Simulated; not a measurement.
Reactions of C$_{3}$H$_{7}$NO (`C=NC(C)O`).

Gas-phase electronic energies from the program, PBE0-D4/def2-TZVP geometries. CCSD(T)/CBS adds triple-zeta CCSD(T) − MP2 to the extrapolated MP2 energy (def2 sets, frozen cores). This one scheme is used for every species. One conformer a species, not always the lowest.

Question: Order these by ΔE at CCSD(T)/CBS, lowest first. (Estimate.)
A. `C=NC(C)O` + `CS[SiH3]` → `CCS[SiH3]` + `C=NCO`
B. `C=NC(C)O` + `CC(N)=O` → `CNC(C)=O` + `C=NCO`
C. `C=NC(C)O` + CH₃NH₂ → `CNC(C)O` + `C=N`

Answer: C (+6.8 kJ/mol), A (+17.4 kJ/mol), B (+43.3 kJ/mol).

Largest T1 diagnostic: 0.014, for `CC(N)=O`.

Wall times of runs on species here: PBE0-D4/def2-TZVP vibrational analysis (6 runs), 11 s to 6.6 min each. They ran on 2 to 4 threads of Arm Neoverse V1 or Arm Neoverse V2 (where recorded). Some shared hosts; development build.
